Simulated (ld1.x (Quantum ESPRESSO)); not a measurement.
## silver: excitation energies, all-electron against RRKJ

| Property | Result |
| --- | --- |
| Element | silver (Ag) |
| Generator | ld1.x (Quantum ESPRESSO) 7.5 |
| Type | norm-conserving RRKJ (Kleinman–Bylander form) |
| Functional | PBE |
| Relativity | scalar-relativistic |
| Frozen core | [Ar] 3d10 |
| Valence charge | 19 |
| Reference configuration | 4s2 4p6 4d10 5s0.5 5p0.5 |
| Partial waves | 4p (bound): rc 1.60 bohr; 4d (bound): rc 1.50 bohr; 4s (bound): rc 1.05 bohr |
| Local potential | the s channel |
| Core correction | a·sin(br)/r model core, default radius (core density twice the valence density) |
| rho0 | 0.005 |

Occupied shells without a wave of their own: 5p, 5s. They enter only through the test configuration that unscreens the potential, and ld1.x also counts them in the model core charge.

Energies are relative to the spin-unpolarised reference configuration 4s2 4p6 4d10 5s0.5 5p0.5; without spin polarisation the order of configurations can differ from experiment.

ld1.x takes every shell without a wave as core, so the model core holds the 5p, 5s electrons as well and exchange and correlation see them twice. This cancels in the reference configuration, but the file is broken for other ones, and its errors say nothing about a proper core correction.

```tsv
valence configuration	charge	ΔE all-electron (eV)	error AE − PS (meV)
4s2 4p6 4d10 5s1 5p0	0	-1.880	+34
4s2 4p6 4d10 5s0 5p0	+1	5.878	-230
4s2 4p6 4d9 5s0 5p0	+2	27.992	-430
4s1 4p6 4d10 5s1 5p0	+1	100.173	-61
4s2 4p6 4d8 5s0 5p0	+3	64.185	-646
4s2 4p6 4d10 5s0.5 5p0	+0.5	1.137	-72
4s2 4p6 4d9 5s1 5p0	+1	11.272	-18
```

Time and hardware: the run behind this needed 1.7 s (wall time) on one thread (processor not recorded).
